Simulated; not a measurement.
Reactions of AlBrFHS (`[F][Al]([SH])[Br]`).

Gas-phase electronic energies from the program, PBE0-D4/def2-TZVP geometries. CCSD(T)/CBS is the MP2 limit (def2-TZVPP, def2-QZVPP) plus CCSD(T) − MP2 in def2-TZVPP, frozen cores. This one scheme is used for every species. Double bonds are as drawn, so ΔE can hold a change between cis and trans. Functionals use def2-TZVPP. For Br, Ga outer-core shells are correlated without core-valence functions, which leaves a few kJ/mol of doubt a bond. Scalar relativity is left out up to krypton. Each species was taken in one conformer, which may not be the lowest. Close contacts that the SMILES don't draw, and that count in the energies: H···Al 2.02 Å in `B[NH][Al]([F])[SH]`.

```csv
reaction,PBE-D4 (eV),CCSD(T)/CBS(def2) (eV)
`[F][Al]([SH])[Br]` + `BNCC=C` → `B[NH][Al]([F])[SH]` + `C=CCBr`,0.76,0.78
`[F][Al]([SH])[Br]` + HBr → `[F][Al]([Br])[Br]` + H₂S,-0.37,-0.45
`[F][Al]([SH])[Br]` + `BO[SiH2]F` → `[F][Al]([F])[SH]` + `BO[SiH2]Br`,0.25,0.30
`[F][Al]([SH])[Br]` + `FC[SiH3]` → `[F][Al]([SiH3])[SH]` + `FCBr`,1.59,1.87
`[F][Al]([SH])[Br]` + `CB(O)O` → `[OH][Al]([F])[Br]` + `CB(O)S`,0.32,0.31
`[F][Al]([SH])[Br]` + `BCO/C=N/C` → `BC[O][Al]([F])[SH]` + `C/N=C\Br`,0.51,0.57
`[F][Al]([SH])[Br]` + `[SiH3][SiH2]CCl` → `[SH][Al]([Cl])[Br]` + `FC[SiH2][SiH3]`,0.53,0.64
`[F][Al]([SH])[Br]` + `N[SiH](Br)CF` → `[SH][Al]([Br])[Br]` + `N[SiH](F)CF`,-0.23,-0.28
`[F][Al]([SH])[Br]` + `C[NH][GaH][CH2]F` → `C[NH][Al]([F])[Br]` + `F[CH2][GaH][SH]`,-0.33,-0.32
`[F][Al]([SH])[Br]` + `C[B-]1(O)OC(C(F)(F)F)=CC(C(F)(F)F)=[O+]1` → `[CH3][Al]([SH])[Br]` + `O[B-]1(F)OC(C(F)(F)F)=CC(C(F)(F)F)=[O+]1`,0.17,0.29
```

Largest T1 diagnostic: 0.015, for `O[B-]1(F)OC(C(F)(F)F)=CC(C(F)(F)F)=[O+]1`.

Wall-clock times of runs on species here (2 to 21 atoms): PBE-D4/def2-TZVPP single point (31 runs), 0.2 to 9.5 s each on 2 to 11 threads, plus one NVIDIA H100 GPU for 2 of the runs; PBE0-D4/def2-TZVP vibrational analysis (21 runs), 2.9 s to 5.5 min each on 2 to 4 threads. They ran on various AMD EPYC, Arm Neoverse and Intel Xeon processors (where recorded). Some hosts were shared with other jobs. The program was a development build.
